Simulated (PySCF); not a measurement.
Someone meant to run CASSCF(7,6)/def2-SVP (PySCF) on H$_{3}$B, charge +1, doublet, geometry from GFN2-xTB (a state made from the parent by changing its charge; the spin is typed, not shown lowest).

Input for PySCF:
```python
from pyscf import gto, scf, mcscf
import numpy

mol = gto.Mole()
mol.atom = '''
    B     0.03930440    0.03370634   -0.03562370
    H    -1.14251738   -0.18603826   -0.07534887
    H     0.17747194   -0.64155742    0.95002181
    H     0.76852344    0.65906398   -0.69655441
'''
mol.basis = 'def2-svp'
mol.charge = 1
mol.spin = 1
mol.verbose = 4
mol.build()

mf = scf.ROHF(mol)
mf.kernel()
mc = mcscf.CASSCF(mf, 6, 7)
mc.fix_spin_(ss=0.75)
mc.max_cycle_macro = 1
mc.kernel()
occ = numpy.linalg.eigvalsh(mc.fcisolver.make_rdm1(mc.ci, mc.ncas, mc.nelecas))[::-1]
ss = mc.fcisolver.spin_square(mc.ci, mc.ncas, mc.nelecas)[0]
print('natural occupations', occ.round(4), ' <S^2>', round(ss, 4))
```

Output, abridged:

```
******** <class 'pyscf.mcscf.mc1step.CASSCF'> ********
CAS (4e+3e, 6o), ncore = 0, nvir = 23
max_cycle_macro = 1
max_cycle_micro = 4
conv_tol = 1e-07
conv_tol_grad = None
orbital rotation max_stepsize = 0.02
orbital rotation threshold for CI restart = 0.01
augmented hessian ah_max_cycle = 30
augmented hessian ah_conv_tol = 1e-12
augmented hessian ah_linear dependence = 1e-14
augmented hessian ah_level shift = 1e-08
augmented hessian ah_start_tol = 2.5
augmented hessian ah_start_cycle = 3
augmented hessian ah_grad_trust_region = 3
kf_trust_region = 3
kf_interval = 4
ci_response_space = 4
ci_grad_trust_region = 3
with_dep4 0
natorb = False
canonicalization = True
sorting_mo_energy = False
ao2mo_level = 2
internal_rotation = False
******** <class 'pyscf.fci.addons.SpinPenaltyFCISolver'> ********
max. cycles = 50
conv_tol = 1e-08
davidson only = True
linear dependence = 1e-12
level shift = 0.001
max iter space = 12
nroots = 1
pspace_size = 400
spin = None
CASCI E = -25.9451439314469  S^2 = 0.7500000
Set conv_tol_grad to 0.000316228
macro iter   1 ( 21 JK    4 micro), CASSCF E = -25.9516489511309  dE = -6.50501968e-03  S^2 = 0.7500000
               |grad[o]|=0.0125  |grad[c]|=0.0111  |ddm|=0.0104  |maxRot[o]|=0.313
1-step CASSCF not converged,   1 macro ( 21 JK   4 micro) steps
CASSCF canonicalization
Density matrix diagonal elements [1.99998866 1.9853614  1.98849758 1.00627    0.00872448 0.01115788]
CASSCF energy = -25.9516489511309
CASCI E = -25.9516489511309  E(CI) = -33.4114984334997  S^2 = 0.7500000
natural occupations [2.     1.9891 1.9848 1.0064 0.011  0.0087]  <S^2> 0.75
```

Q: Find the mistake and give the fix.

A: max_cycle_macro is too small. The run doesn't converge: `1-step CASSCF not converged,   1 macro ( 21 JK   4 micro) steps`. Mend: leave the default.
```diff
 mc.fix_spin_(ss=0.75)
-mc.max_cycle_macro = 1
 mc.kernel()
```
The mended run converges to -25.95762 Eh.
